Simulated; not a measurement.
Reactions of CH6BClOSi (`COB([SiH3])Cl`).

Gas-phase electronic energies from the program, PBE0-D4/def2-TZVP geometries. CCSD(T)/CBS adds triple-zeta CCSD(T) − MP2 to the extrapolated MP2 energy (def2 sets, frozen cores). This one scheme is used for every species. DFT in def2-TZVPP. B3LYP here is the variant with VWN-RPA as its local correlation; programs differ in this. No spin–orbit coupling; open shells (•) take unrestricted orbitals. For Se outer-core shells are correlated without core-valence functions, which leaves a few kJ/mol of doubt a bond. Scalar relativity is left out up to krypton. Each species was taken in one conformer, which may not be the lowest. Close contacts that the SMILES don't draw, and that count in the energies: Cl···B 2.39 Å in `CBC(F)Cl`.

```csv
reaction,CCSD(T)/CBS(def2) (eV)
`COB([SiH3])Cl` → `CB[SiH](O)Cl`,?
`COB([SiH3])Cl` + `[OH][Al]([OH])[Cl]` → `OB([SiH3])Cl` + `C[O][Al]([OH])[Cl]`,0.11
`COB([SiH3])Cl` + `BC` → `CBB([SiH3])Cl` + CH₃OH,1.59
`COB([SiH3])Cl` + CH₃OH → `COB(Cl)OC` + SiH₄,-1.48
`COB([SiH3])Cl` → `CB(Cl)O[SiH3]`,-2.15
`COB([SiH3])Cl` + `CBC(F)Cl` → `CBC([SiH3])Cl` + `COB(F)Cl`,-2.42
`COB([SiH3])Cl` + H–F → `COB(F)Cl` + SiH₄,?
`COB([SiH3])Cl` → `CO[B]Cl`• + `[SiH3]`•,?
`COB([SiH3])Cl` + H₂ → `COBCl` + SiH₄,-0.36
`COB([SiH3])Cl` + H₂Se → `[SiH3]B(Cl)[SeH]` + CH₃OH,0.65
```

Task: Fill in the missing values. (Estimate.)

Result: Computed: `COB([SiH3])Cl` → `CB[SiH](O)Cl`: -0.55 eV; `COB([SiH3])Cl` + H–F → `COB(F)Cl` + SiH₄: -1.51 eV; `COB([SiH3])Cl` → `CO[B]Cl`• + `[SiH3]`•: +3.91 eV.

Largest T1 diagnostic: 0.015, for `[SiH3]`•.

Wall times of runs on species here (2 to 13 atoms): PBE0-D4/def2-TZVPP single point (21 runs), 0.05 to 10 s each; PBE0-D4/def2-TZVP vibrational analysis (15 runs), 0.15 s to 3.7 min each. They ran on 2 to 4 threads of various AMD EPYC, Arm Neoverse and Intel Xeon processors (where recorded). Some hosts were shared, and the program was a development build.
